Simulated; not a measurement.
The numbers below are computed, except where a source is named.
Li2+, 1 electrons, occupied as 1s1 (the NIST ground configuration). Code: a radial shooting solver on a logarithmic mesh with Libxc functionals. Model: scalar-relativistic Kohn-Sham, r2SCAN, spin-polarised, spherical densities, finite nucleus; open shells are filled with parallel spins first; meta-GGA in the generalised Kohn-Sham scheme; Fermi nuclear charge, rms radius 2.444 fm.

Radial electron density D(r) = 4 pi r^2 rho(r):

r (bohr)  D(r) (e/bohr)
0.03083         0.08609
0.03314         0.09806
0.0359           0.1132
0.03858          0.1286
0.04179          0.1480
0.04491          0.1678
0.04826          0.1898
0.05228          0.2174
0.05618          0.2453
0.06086          0.2798
0.06541          0.3144
0.07085          0.3570
0.07614          0.3993
0.08249          0.4510
0.08864          0.5018
0.09603          0.5632
0.1032           0.6228
0.1118           0.6939
0.1201           0.7619
0.1291           0.8334
0.1399           0.9165
0.1503           0.9936
0.1628            1.081
0.175             1.160
0.1895            1.246
0.2037            1.321
0.2207            1.399
0.2371            1.463
0.2569            1.524
0.2761            1.567
0.2967            1.599
0.3214            1.616
0.3454            1.615
0.3741            1.594
0.4021            1.556
0.4356            1.493
0.4681            1.419
0.5071            1.317
0.5449            1.213
0.5903            1.084
0.6344           0.9622
0.6872           0.8234
0.7385           0.7001
0.7936           0.5820
0.8597           0.4607
0.9239           0.3632
1.001            0.2698
1.076            0.1999
1.165            0.1380
1.252           0.09521
1.356           0.06032
1.458           0.03833
1.579           0.02200
1.697           0.01271
1.838          0.006507
1.976          0.003366

D(r) has 1 maximum, at r = 0.332 bohr.

The run behind this took 0.03 s on one thread (processor not recorded).
